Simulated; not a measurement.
Np21+, 72 electrons, occupied as [Xe] 4f14 5d4.

All-electron calculation, scalar-relativistic Kohn-Sham, PBEsol, spin-polarised, spherical densities, finite nucleus; open shells are filled with parallel spins first (spin-orbit coupling, left out, can overturn this in heavy ions); Fermi nuclear charge, rms radius 5.7436 fm. Program: a radial shooting solver on a logarithmic mesh with Libxc functionals.

Energy parts (hartree):
part                       energy
total                 -28586.1800
kinetic                33747.4841
electron-nucleus      -71224.1965
Hartree                 9346.4924
exchange-correlation    -455.9599

Orbitals (lengths in bohr, moments of r in powers of bohr; r(max) is where P^2 peaks):
orbital,occ.,eigenvalue (hartree),r(max),<r^4>
1s up,1,-4390.172,0.007975,1.852e-07
1s down,1,-4390.171,0.007975,1.852e-07
2s up,1,-838.5918,0.04753,0.00002522
2s down,1,-838.5517,0.04753,0.00002522
2p up,3,-697.7027,0.04071,0.00002316
2p down,3,-697.6679,0.04071,0.00002316
3s up,1,-225.3137,0.1346,0.0008873
3s down,1,-225.2944,0.1346,0.0008871
3p up,3,-186.2744,0.1375,0.001064
3p down,3,-186.2536,0.1375,0.001064
3d up,5,-152.8745,0.1124,0.0008216
3d down,5,-152.8432,0.1124,0.0008215
4s up,1,-70.24489,0.2990,0.01765
4s down,1,-70.20748,0.2991,0.01763
4p up,3,-57.43869,0.3198,0.02445
4p down,3,-57.40249,0.3199,0.02440
4d up,5,-44.73172,0.3223,0.03020
4d down,5,-44.68867,0.3224,0.03006
4f up,7,-31.35979,0.2784,0.03259
4f down,7,-31.31340,0.2784,0.03225
5s up,1,-27.93428,0.6111,0.2697
5s down,1,-27.74216,0.6094,0.2672
5p up,3,-23.66139,0.6715,0.3982
5p down,3,-23.44169,0.6696,0.3965
5d up,4,-19.07082,0.7354,0.6066
5d down,0,-18.83990,0.7336,0.6091

The highest occupied level is 5d up at -518.94 eV. The spin density at the nucleus is -105.07 e/bohr^3 (1s -3.37, 2s -22.73, 3s 1.14, 4s 17.38, 5s -97.49). Spin moment in Bohr magnetons: 4. The density falls to 0.001 e/bohr^3 at r = 1.72 bohr. Summed over all electrons, <r^2> = 11.51 bohr^2, which gives a Langevin (diamagnetic) susceptibility term of -9.12 x 10^-6 cm^3/mol. For comparison, the ionisation energy in NIST's Atomic Spectra Database is 535 eV (theoretical). In exact Kohn-Sham theory the highest level is minus the ionisation energy; the functional's error, spin-orbit coupling or QED terms that a run lacks, the filling of open shells and the uncertainty of a tabulated value can all part the two. The electron density at the nucleus is 7.455e+06 e/bohr^3 (large components only).

Time and hardware: the calculation behind this took 0.25 s (wall time) on one thread (processor not recorded).
